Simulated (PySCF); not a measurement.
Input for PySCF:
```python
from pyscf import gto, scf, dft

mol = gto.M(
    atom='''
C     1.42045454   -0.07797504    0.80082338
C     0.62253858   -0.57672706   -0.33257488
O    -0.40465608    0.29361071   -0.75241760
C    -1.46210153    0.39205968    0.16817499
H     2.09719935   -0.73733592    1.30573689
H     1.43775174    0.97000712    1.02387976
H     1.25461016   -0.70377724   -1.22987282
H     0.20594725   -1.57534352   -0.09935914
H    -1.11764065    0.75992211    1.14103815
H    -2.17690498    1.09473276   -0.25503038
H    -1.94906388   -0.58123639    0.31440752
''',
    basis='def2-tzvp',
    spin=1,
    verbose=4,
)

mf = dft.UKS(mol)
mf.xc = 'm062x'
mf = mf.density_fit(auxbasis='def2-universal-jkfit')
mf.kernel()
```

Q: Estimate the nuclear repulsion energy that DF-M062X/def2-TZVP (PySCF) returns for this input.

A: 127.8087 Eh

Q: Give the dipole moment at the level DF-M062X/def2-TZVP.

A: 1.19 D

Q: What is the computed total energy (DF-M062X/def2-TZVP)?

A: -193.6505 Eh

Q: What HOMO energy does DF-M062X/def2-TZVP give?

A: -7.24 eV

Q: Predict the <S^2> from DF-M062X/def2-TZVP.

A: 0.755

Q: What is the computed Mulliken (on the basis functions themselves) charges in atom order (DF-M062X/def2-TZVP)?

A: C1 -0.38, C2 -0.05, O3 -0.31, C4 -0.24, H5 0.15, H6 0.18, H7 0.14, H8 0.13, H9 0.13, H10 0.14, H11 0.12

These values belong to the state on which the SCF converged, which isn't shown to be the lowest.

Q: Roughly what does it cost on one core?

A: around 50 core-seconds (rough).
